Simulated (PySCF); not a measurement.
Someone meant to run CCSD/STO-3G (PySCF) on C₄H₅N, charge -1, doublet (typed; the unrestricted solution is spin-contaminated), at a GFN2-xTB geometry (a state made from the parent by changing its charge; the spin is typed, not shown lowest) (in this run its highest filled SCF level lies above zero, so its values depend strongly on the basis, on diffuse functions most of all).

Here is a job for PySCF.
```python
from pyscf import gto, scf, cc

mol = gto.M(
    atom='''
C 
C  1 1.387888
C  2 1.402833 1 108.319412
N  3 1.444328 2 109.603104 1 -4.769880
C  1 1.402833 2 108.319412 3 -0.000000
H  1 1.085465 2 126.600771 3 -175.339135
H  2 1.085465 1 126.600770 6 0.000000
H  3 1.086418 2 127.155503 7 25.427597
H  4 1.046703 5 112.753354 1 114.860647
H  5 1.086418 1 127.155503 6 -25.427598
''',
    basis='sto-3g',
    charge=-1,
    spin=1,
    verbose=4,
)

mf = scf.UHF(mol)
mf.max_cycles = 200
mf.conv_tol = 1e-2
mf.kernel()

mycc = cc.CCSD(mf)
mycc.kernel()
print('E(CCSD) = %.10f' % mycc.e_tot)
```

What the program printed (banner, timings and long lists left out):

```
PySCF version 2.14.0

[INPUT] verbose = 4
[INPUT] num. atoms = 10
[INPUT] num. electrons = 37
[INPUT] charge = -1
[INPUT] spin (= nelec alpha-beta = 2S) = 1
[INPUT] symmetry False subgroup None
[INPUT] Mole.unit = angstrom
[INPUT] Symbol           X                Y                Z      unit          X                Y                Z       unit  Magmom
[INPUT]  1 C      0.000000000000   0.000000000000   0.000000000000 AA    0.000000000000   0.000000000000   0.000000000000 Bohr   0.0
[INPUT]  2 C      1.387888000000   0.000000000000   0.000000000000 AA    2.622728211570   0.000000000000   0.000000000000 Bohr   0.0
[INPUT]  3 C      1.828818200878   0.000000000000   1.331736078900 AA    3.455965531278   0.000000000000   2.516616459323 Bohr   0.0
[INPUT]  4 N      0.693944093178   0.113140448094   2.217932090096 AA    1.311364281865   0.213804460508   4.191284213167 Bohr   0.0
[INPUT]  5 C     -0.440930200878   0.000000000000   1.331736078900 AA   -0.833237319708   0.000000000000   2.516616459323 Bohr   0.0
[INPUT]  6 H     -0.647192960237  -0.070809756940  -0.868539876325 AA   -1.223017444595  -0.133811047563  -1.641302494517 Bohr   0.0
[INPUT]  7 H      2.035080945028  -0.070809757858  -0.868539887583 AA    3.845745627424  -0.133811049298  -1.641302515793 Bohr   0.0
[INPUT]  8 H      2.803148372477   0.308400324215   1.700347022116 AA    5.297182710502   0.582792149493   3.213190188519 Bohr   0.0
[INPUT]  9 H      0.693944154246   1.006298292690   2.763694158077 AA    1.311364397268   1.901628172801   5.222625050825 Bohr   0.0
[INPUT] 10 H     -1.415260366781   0.308400339956   1.700347024002 AA   -2.674454488168   0.582792179239   3.213190192082 Bohr   0.0

nuclear repulsion = 157.993216713456
number of shells = 20
number of NR pGTOs = 90
number of NR cGTOs = 30
basis = sto-3g
ecp = {}

******** <class 'pyscf.scf.uhf.UHF'> ********
method = UHF
initial guess = minao
damping factor = 0
level_shift factor = 0
DIIS = <class 'pyscf.scf.diis.CDIIS'>
diis_start_cycle = 1
diis_space = 8
diis_damp = 0
SCF conv_tol = 0.01
SCF conv_tol_grad = None
SCF max_cycles = 50
direct_scf = True
direct_scf_tol = 1e-13
number electrons alpha = 19  beta = 18
<class 'pyscf.scf.uhf.UHF'> does not have attributes  max_cycles
Set gradient conv threshold to 0.1
init E= -207.513594500749

cycle= 1 E= -205.904654826058  delta_E= 1.61  |g|= 0.282  |ddm|= 3.17
cycle= 2 E= -205.971620759905  delta_E= -0.067  |g|= 0.0659  |ddm|= 0.519
cycle= 3 E= -205.978551291209  delta_E= -0.00693  |g|= 0.0354  |ddm|= 0.154
Extra cycle  E= -205.981321625944  delta_E= -0.00277  |g|= 0.0258  |ddm|= 0.0862
converged SCF energy = -205.981321625944  <S^2> = 0.81524924  2S+1 = 2.0642182

******** <class 'pyscf.cc.uccsd.UCCSD'> ********
CC2 = 0
CCSD nocc = (np.int64(19), np.int64(18)), nmo = (30, 30)
max_cycle = 50
direct = 0
conv_tol = 1e-07
conv_tol_normt = 1e-06
diis_space = 6
diis_start_cycle = 0
diis_start_energy_diff = 1e+09
Init t2, MP2 energy = -0.253025717062447
Init E_corr(UCCSD) = -0.253965781865622
cycle = 1  E_corr(UCCSD) = -0.291444575130471  dE = -0.0374787933  norm(t1,t2) = 0.0877043
cycle = 2  E_corr(UCCSD) = -0.303985399651647  dE = -0.0125408245  norm(t1,t2) = 0.0364271
cycle = 3  E_corr(UCCSD) = -0.312436233809704  dE = -0.00845083416  norm(t1,t2) = 0.020858
cycle = 4  E_corr(UCCSD) = -0.312768339312106  dE = -0.000332105502  norm(t1,t2) = 0.00732901
cycle = 5  E_corr(UCCSD) = -0.312497871171594  dE = 0.000270468141  norm(t1,t2) = 0.00357154
cycle = 6  E_corr(UCCSD) = -0.312504731008591  dE = -6.859837e-06  norm(t1,t2) = 0.00111666
cycle = 7  E_corr(UCCSD) = -0.312502879170701  dE = 1.85183789e-06  norm(t1,t2) = 0.000313915
cycle = 8  E_corr(UCCSD) = -0.312505465477973  dE = -2.58630727e-06  norm(t1,t2) = 0.000126758
cycle = 9  E_corr(UCCSD) = -0.312507715502546  dE = -2.25002457e-06  norm(t1,t2) = 5.87677e-05
cycle = 10  E_corr(UCCSD) = -0.312507265863055  dE = 4.49639491e-07  norm(t1,t2) = 2.37754e-05
cycle = 11  E_corr(UCCSD) = -0.312506234417233  dE = 1.03144582e-06  norm(t1,t2) = 1.04465e-05
cycle = 12  E_corr(UCCSD) = -0.312505648678379  dE = 5.85738854e-07  norm(t1,t2) = 4.11425e-06
cycle = 13  E_corr(UCCSD) = -0.312505558357327  dE = 9.03210518e-08  norm(t1,t2) = 1.70684e-06
cycle = 14  E_corr(UCCSD) = -0.312505621810009  dE = -6.34526822e-08  norm(t1,t2) = 6.91558e-07
UCCSD converged
E(UCCSD) = -206.293827247754  E_corr = -0.3125056218100093
E(CCSD) = -206.2938272478
```

**Question.** Why isn't this the intended calculation, and what should change?

**Answer.** mf.max_cycles is no attribute (max_cycle is), and conv_tol is loose. The run ends without an error, but with the wrong result: -206.29383 Eh against -206.29402 Eh for the correct input (0.119 kcal/mol). Signs: <S^2> 0.82 in place of 0.94. Mend: drop both lines.
```diff
 mf = scf.UHF(mol)
-mf.max_cycles = 200
-mf.conv_tol = 1e-2
 mf.kernel()
```
